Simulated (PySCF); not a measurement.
Someone meant to run PBE0/6-31G* in PySCF on CH7BS, singlet, at a GFN2-xTB geometry.

Input for PySCF:
```python
from pyscf import gto, scf, dft

mol = gto.M(
    atom='''
B    -0.609581   -0.589663   -0.667836
H    -0.423362   -1.753744   -0.557983
H    -1.747945   -0.264174   -0.664155
C     0.337353    0.177482   -1.718720
H     0.230220    1.263498   -1.686187
H     0.074307   -0.128476   -2.729543
H     1.397794   -0.049508   -1.592601
S     0.008106    0.092068    1.190570
H     1.318470   -0.044893    0.967477
H     0.044611    1.387636    0.865371
''',
    basis='6-31g*',
    charge=0,
    spin=0,
    verbose=4,
)

mf = dft.RKS(mol)
mf.xc = '25*HF + 0.75*PBE, PBE'
mf.kernel()
```

The log (banner, timings and long lists left out):

```
cycle= 29 E= -1489.90801805876  delta_E= -0.00258  |g|= 0.159  |ddm|= 0.143
  HOMO = -23.3815463328562  LUMO = -5.31472744256937  gap/eV = 491.62318
cycle= 30 E= -1489.90692336944  delta_E= 0.00109  |g|= 0.119  |ddm|= 0.0863
  HOMO = -23.2649179584061  LUMO = -5.42372317289013  gap/eV = 485.48364
cycle= 31 E= -1489.90726032842  delta_E= -0.000337  |g|= 0.101  |ddm|= 0.0973
  HOMO = -23.368048793112  LUMO = -5.43665623196142  gap/eV = 487.93804
cycle= 32 E= -1489.90817482173  delta_E= -0.000914  |g|= 0.057  |ddm|= 0.0779
  HOMO = -23.346856565073  LUMO = -5.34027427288683  gap/eV = 489.98406
cycle= 33 E= -1489.90799081985  delta_E= 0.000184  |g|= 0.0343  |ddm|= 0.0424
  HOMO = -23.3579357118929  LUMO = -5.35435458656096  gap/eV = 489.90240
cycle= 34 E= -1489.90790171608  delta_E= 8.91e-05  |g|= 0.0258  |ddm|= 0.0217
  HOMO = -23.3531544208025  LUMO = -5.35543617465594  gap/eV = 489.74286
cycle= 35 E= -1489.90795248606  delta_E= -5.08e-05  |g|= 0.0227  |ddm|= 0.0164
  HOMO = -23.3556364046853  LUMO = -5.35091326511981  gap/eV = 489.93347
cycle= 36 E= -1489.90801810107  delta_E= -6.56e-05  |g|= 0.0214  |ddm|= 0.00714
  HOMO = -23.3544513690518  LUMO = -5.34878456307648  gap/eV = 489.95915
cycle= 37 E= -1489.908117481  delta_E= -9.94e-05  |g|= 0.0205  |ddm|= 0.0108
  HOMO = -23.3544974759675  LUMO = -5.34921884918223  gap/eV = 489.94859
cycle= 38 E= -1489.90817839299  delta_E= -6.09e-05  |g|= 0.02  |ddm|= 0.00689
  HOMO = -23.3538904987004  LUMO = -5.34903696162404  gap/eV = 489.93702
cycle= 39 E= -1489.90851030224  delta_E= -0.000332  |g|= 0.0176  |ddm|= 0.0403
  HOMO = -23.3542585966629  LUMO = -5.34713637983177  gap/eV = 489.99875
cycle= 40 E= -1489.90888640056  delta_E= -0.000376  |g|= 0.0137  |ddm|= 0.0589
  HOMO = -23.3544801856491  LUMO = -5.34384317288892  gap/eV = 490.09440
cycle= 41 E= -1489.9090982781  delta_E= -0.000212  |g|= 0.0109  |ddm|= 0.0504
  HOMO = -23.3520704263879  LUMO = -5.34621651890713  gap/eV = 489.96424
cycle= 42 E= -1489.90922252305  delta_E= -0.000124  |g|= 0.00661  |ddm|= 0.0496
  HOMO = -23.3549102485799  LUMO = -5.33864444720437  gap/eV = 490.24756
cycle= 43 E= -1489.90925007801  delta_E= -2.76e-05  |g|= 0.00446  |ddm|= 0.0241
  HOMO = -23.3526740776434  LUMO = -5.34482830166944  gap/eV = 490.01844
cycle= 44 E= -1489.90925541504  delta_E= -5.34e-06  |g|= 0.00286  |ddm|= 0.00954
  HOMO = -23.3529236303866  LUMO = -5.34263889593183  gap/eV = 490.08481
cycle= 45 E= -1489.90925590934  delta_E= -4.94e-07  |g|= 0.00216  |ddm|= 0.00251
  HOMO = -23.3524548339549  LUMO = -5.34255418660923  gap/eV = 490.07436
cycle= 46 E= -1489.90925537967  delta_E= 5.3e-07  |g|= 0.0011  |ddm|= 0.00281
  HOMO = -23.3526741726889  LUMO = -5.34113967619018  gap/eV = 490.11882
cycle= 47 E= -1489.90925526066  delta_E= 1.19e-07  |g|= 0.000636  |ddm|= 0.000867
  HOMO = -23.3526101513998  LUMO = -5.34082371298524  gap/eV = 490.12567
cycle= 48 E= -1489.90925528149  delta_E= -2.08e-08  |g|= 0.000234  |ddm|= 0.000772
  HOMO = -23.3526363620773  LUMO = -5.34067106629443  gap/eV = 490.13054
cycle= 49 E= -1489.90925529942  delta_E= -1.79e-08  |g|= 0.000148  |ddm|= 0.000453
  HOMO = -23.3526248673525  LUMO = -5.3406668715548  gap/eV = 490.13034
cycle= 50 E= -1489.90925530162  delta_E= -2.2e-09  |g|= 9.33e-05  |ddm|= 0.000107
SCF not converged.
SCF energy = -1489.90925530162
```

Task: Diagnose this run.

Result: Exact exchange was typed in per cent. The run doesn't converge: `SCF not converged.`. Mend: '0.25*HF + 0.75*PBE, PBE'.
```diff
 mf = dft.RKS(mol)
-mf.xc = '25*HF + 0.75*PBE, PBE'
+mf.xc = 'pbe0'
 mf.kernel()
```
The mended run converges to -465.07576 Eh.
